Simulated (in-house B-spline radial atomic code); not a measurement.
The einsteinium ion Es⁵⁺: [He] 2s2 (2p1/2)2 (2p3/2)3 3s2 3p6 3d10 4s2 4p6 4d10 4f14 5s2 5p6 5d10 5f9 6s2 6p6 (with a hole in an inner shell)

All numbers are computed (Dirac-Hartree-Fock, average of the jj configuration; Fermi nucleus of rms radius 5.85048 fm) with a B-spline radial code for spherical atoms, not measured.

Effective charges: Z_r = [3n² - l(l+1)]/(2<r>) from the radius, Z_e = n√(-2ε) from the energy, and Slater's rules. Values are occupation-weighted means over j. An effective charge above Z reflects the relativistic contraction of the inner shells.

```csv
shell,electrons,ε (eV),<r> (bohr),Z_r,Z_e,Slater
1s,2,-140000,0.0122,122.98,101.44,98.70
2s,2,-27360,0.05016,119.63,89.69,95.20
2p,5,-23154,0.04695,106.50,82.51,95.20
3s,2,-7258.8,0.1306,103.40,69.29,88.60
3p,6,-5957.6,0.1351,92.54,62.78,88.60
3d,10,-4723,0.125,84.02,55.89,78.85
4s,2,-2035.9,0.2812,85.34,48.93,72.25
4p,6,-1597.1,0.3025,76.04,43.34,72.25
4d,10,-1127.9,0.3143,66.82,36.42,60.85
4f,14,-679.71,0.3041,59.19,28.27,49.45
5s,2,-536.82,0.5747,65.25,31.41,42.35
5p,6,-390.95,0.6416,56.89,26.80,42.35
5d,10,-225.47,0.7418,46.51,20.35,28.85
6s,2,-132.8,1.234,43.77,18.75,14.60
6p,6,-91.35,1.461,36.27,15.55,14.60
5f,9,-79.133,0.9818,32.08,12.06,19.20
```

The least bound orbital is 5f7/2 at -78.13 eV, while the most diffuse is 6p3/2 (<r> = 1.527 bohr against 0.991 bohr): energy order and size order differ. The part-filled 2p shell lies below the filled 6p shell in orbital energy.

For the 1s electron the small component carries 15.1 % of the norm, the zero-frequency Breit interaction raises the level by 651.6 eV, self-energy by 475.6 eV, and vacuum polarisation lowers it by 133 eV.

Cost: the run behind this took 1.2 s (wall time) on one thread (processor not recorded).
